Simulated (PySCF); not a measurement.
C7H7OP.
Geometry (GFN2-xTB, Å), atoms numbered from 1 in this order:
```
atom  x, y, z in Å
C1    -2.0320   -1.1636   -0.1003
C2    -0.8740   -0.2148   -0.0347
C3    -1.1292    1.1582   -0.0035
C4    -0.1576    2.1296    0.0555
P5     1.5606    1.8670    0.1038
C6     1.5546    0.1148    0.0531
C7     2.8883   -0.4707    0.0795
O8     3.8980    0.1893    0.1325
C9     0.4241   -0.6923   -0.0067
H10   -1.6939   -2.1963   -0.1045
H11   -2.6908   -1.0168    0.7547
H12   -2.6160   -0.9862   -1.0026
H13   -2.1668    1.4698   -0.0280
H14   -0.4784    3.1637    0.0752
H15    2.9249   -1.5780    0.0475
H16    0.5808   -1.7649   -0.0329
```

Method: PySCF 2.14.0, density-fitted response routines, TDDFT CAM-B3LYP/def2-SVPD, vertical, gas phase, core orbitals frozen in the response. GFN2-xTB frequencies show an imaginary mode (24i cm⁻¹), so this geometry is no minimum at that level.

Broadening: Gaussians 0.4 eV wide at half height, area fixed by f = 4.319×10⁻⁹ ∫ε dν̃. The width is an assumption, not a result. The curve ends short of the highest state used, and states not computed would add to its high-energy end.

λ (nm), ε (L mol⁻¹ cm⁻¹) and a bar:
```
    221.2      31851 ##############################
    224.8      20237 ###################
    228.4      10053 #########
    232.0       4024 ####
    235.7       1304 #
    239.3        405 
    242.9        205 
    246.5        305 
    250.2        613 #
    253.8       1064 #
    257.4       1571 #
    261.0       1999 ##
    264.6       2244 ##
    268.3       2302 ##
    271.9       2287 ##
    275.5       2379 ##
    279.1       2722 ###
    282.7       3351 ###
    286.4       4176 ####
    290.0       4936 #####
    293.6       5423 #####
    297.2       5490 #####
    300.9       5104 #####
    304.5       4389 ####
    308.1       3504 ###
    311.7       2610 ##
    315.3       1824 ##
    319.0       1191 #
    322.6        752 #
    326.2        464 
    329.8        290 
    333.5        192 
    337.1        146 
    340.7        126 
    344.3        119 
    347.9        115 
    351.6        111 
    355.2        104 
    358.8         94 
    362.4         82 
    366.0         69 
    369.7         56 
    373.3         44 
    376.9         34 
    380.5         25 
    384.2         18 
    387.8         13 
    391.4          9 
    395.0          6 
    398.6          4 
    402.3          2 
    405.9          2 
    409.5          1 
    413.1          1 
    416.7          0 
    420.4          0
```

**Question.** Locate the maxima and give the states behind the curve.

**Answer.** 296 nm (4.19 eV), ε about 5500, made up of S2 (99%); 268 nm (4.63 eV), ε about 2300, made up of S3 (25%) and S4 (67%) (hardly more than a shoulder) (ε in L mol⁻¹ cm⁻¹; maxima over ε = 5, shares over 10%). At its high-energy end, 5.61 eV, the curve is still rising (ε about 32000, from S6). The states used: S1 3.55 eV (f 0.0016); S2 4.18 eV (f 0.081); S3 4.56 eV (f 0.0091); S4 4.70 eV (f 0.025); S5 5.44 eV (f 0.0027); S6 5.71 eV (f 0.564); S7 5.90 eV (f 0.0009); S8 6.21 eV (f 0.0008).

**Question.** What would ε be at 4.19 eV, the highest of these maxima, with half the width (0.2 eV)?

**Answer.** About 10900 L mol⁻¹ cm⁻¹ against 5520, a factor of about 1.97; a lone state at its own centre would give exactly 2.

**Question.** On this curve, what absorbance would a 10⁻³ mol/L sample give at 355 nm over a 1 cm path?

**Answer.** 355 nm is 3.493 eV, where ε is about 100 L mol⁻¹ cm⁻¹, so A = ε c l ≈ 0.1 (Beer–Lambert, with the gas-phase spectrum and the assumed width).

**Question.** Coming from long wavelengths, where does ε first pass 100 L mol⁻¹ cm⁻¹?

**Answer.** At about 357 nm (3.48 eV), 0.07 eV below S1.

One conformer stands for the species.

Run time: the TDDFT CAM-B3LYP/def2-SVPD run behind this (16 atoms in its input) took 2.1 min of wall time on one thread of Arm Neoverse N1, with a peak memory of 1.1 GiB. The host was shared with other jobs.
